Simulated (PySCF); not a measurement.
## One molecule, a ladder of functionals, a line

Molecule: SMILES [Cl][GeH2][NH][GeH3], ClGe₂H₆N.

Molfile (atoms numbered from 1):
```
ClGe2H6N
     RDKit          3D

 10  9  0  0  0  0  0  0  0  0999 V2000
    3.1357   -0.3403    1.8682 Cl  0  0  0  0  0  0  0  0  0  0  0  0
    2.4454    0.3498   -0.0806 Ge  0  0  0  0  0  4  0  0  0  0  0  0
    0.8533    1.2054    0.0622 N   0  0  0  0  0  0  0  0  0  0  0  0
   -0.7507    0.3720    0.4365 Ge  0  0  0  0  0  4  0  0  0  0  0  0
    3.5086    1.3281   -0.5943 H   0  0  0  0  0  0  0  0  0  0  0  0
    2.2525   -0.9092   -0.9318 H   0  0  0  0  0  0  0  0  0  0  0  0
    0.9222    2.1682    0.3822 H   0  0  0  0  0  0  0  0  0  0  0  0
   -0.6544   -1.0201   -0.2083 H   0  0  0  0  0  0  0  0  0  0  0  0
   -1.0033    0.2381    1.9522 H   0  0  0  0  0  0  0  0  0  0  0  0
   -1.8813    1.2003   -0.2004 H   0  0  0  0  0  0  0  0  0  0  0  0
  1  2  1  0
  2  3  1  0
  3  4  1  0
  2  5  1  0
  2  6  1  0
  3  7  1  0
  4  8  1  0
  4  9  1  0
  4 10  1  0
M  END
```

GIAO shieldings (ppm, equivalent atoms averaged) in PySCF 2.14.0 with density-fitted response routines on the PBE0-D3(BJ)/def2-SVP geometry, basis pcSseg-2, gas phase, non-relativistic:

```csv
functional,exact exchange (%),σ(Cl1),σ(Ge2),σ(Ge4),σ(N3)
BLYP,0,847.8,1245.3,1384.4,212.6
BP86,0,859.7,1257.0,1395.5,219.7
PBE,0,862.9,1268.2,1406.4,220.8
B3LYP,20,883.9,1298.7,1431.7,225.4
mPW1PW91,25,904.1,1329.3,1458.5,234.6
BHandHLYP,50,927.1,1380.9,1502.3,240.9
HF,100,984.3,1516.6,1615.7,262.0
```

Question: Fit each shielding as a line in the percentage of exact exchange.

Answer: σ(Cl1) = 859.9 + 1.29 x (rms 6.9 ppm); σ(Ge2) = 1255.9 + 2.59 x (rms 8.0 ppm); σ(Ge4) = 1395.1 + 2.20 x (rms 7.3 ppm); σ(N3) = 218.5 + 0.44 x (rms 3.2 ppm). The functionals also differ in their semilocal parts, which the line can't hold; Hartree–Fock has no correlation at all.

Question: What does the line predict for PBE0 (25 %), and what does the run give?

Answer: σ(Cl1): 892.1 predicted, 905.3 computed; σ(Ge2): 1320.7 predicted, 1335.3 computed; σ(Ge4): 1450.1 predicted, 1464.9 computed; σ(N3): 229.5 predicted, 235.6 computed ppm.

Time and hardware: 8 timed runs behind this (inputs of 10 atoms) needed 35 to 52 s of wall time each (median 51 s), on one thread of Arm Neoverse V1 or Arm Neoverse V2. Among them: HF/pcSseg-2 NMR shielding, 35 s; B3LYP/pcSseg-2 NMR shielding, 48 s; PBE/pcSseg-2 NMR shielding, 50 s; PBE0/pcSseg-2 NMR shielding, 51 s; BLYP/pcSseg-2 NMR shielding, 52 s; BHandHLYP/pcSseg-2 NMR shielding, 52 s. The times give a sense of scale, and aren't a controlled comparison. The hosts were shared with other jobs, which can slow a run.
